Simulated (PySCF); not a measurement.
**Electric field gradients of TcMe(NH3)O3 ([CH3][Tc](<-[NH3])(=[O])(=[O])=[O], CH6NO3Tc)**

Geometry (Å), atoms numbered from 1 in this order:
```xyz
12

Tc    0.0193   -0.0047    0.1688
C    -0.0100   -0.0370    2.2427
H    -1.0569   -0.0071    2.5764
H     0.5319    0.8407    2.6217
H     0.4707   -0.9618    2.5912
N     0.0241    0.0240   -2.3418
H    -0.9298   -0.0023   -2.6994
H     0.5184   -0.7827   -2.7202
H     0.4700    0.8628   -2.7104
O     1.6791   -0.0402   -0.0619
O    -0.7766    1.4520   -0.0640
O    -0.8388   -1.4177   -0.1034
```

Level of theory for the field gradients with picture change: PBE0/pcSseg-1 (x2c-TZVPall-2c with s functions decontracted on Tc), 2c X2C, spin–orbit coupling included (SNSO), isolated molecule, finite nuclei, PBE0-D3(BJ)/def2-SVP geometry (PySCF 2.14.0).

Quadrupole moments (barn): 99Tc -0.129, 17O -0.02558, 14N 0.02044. Density functionals give field gradients at transition metals only roughly, most of all for d10 centres.

Problem. Give Vzz, the asymmetry η and eQq/h.

Solution. 
| nucleus | atoms | Vzz (au) | η | eQq/h (MHz) |
| --- | --- | --- | --- | --- |
| 99Tc | Tc1 | 1.590 | 0.02 | -48.2 |
| 17O | O10/O11/O12 | 0.935 | 0.81 | -5.62 |
| 14N | N6 | -0.763 | 0.00 | -3.67 |

Problem. What do the heavy atoms' gradients become without picture change?

Solution. 
| atoms | with picture change | without |
| --- | --- | --- |
| Tc1 | 1.590 | 1.692 |

Vzz in au. Without picture change the untransformed operator acts on decoupled orbitals, whose amplitude near the nucleus is too large.

Timing: the PySCF run behind this (12 atoms in its input) took 3.5 min (wall time) on one thread of Arm Neoverse V1, with a peak memory of 1.4 GiB. The host was shared with other jobs.
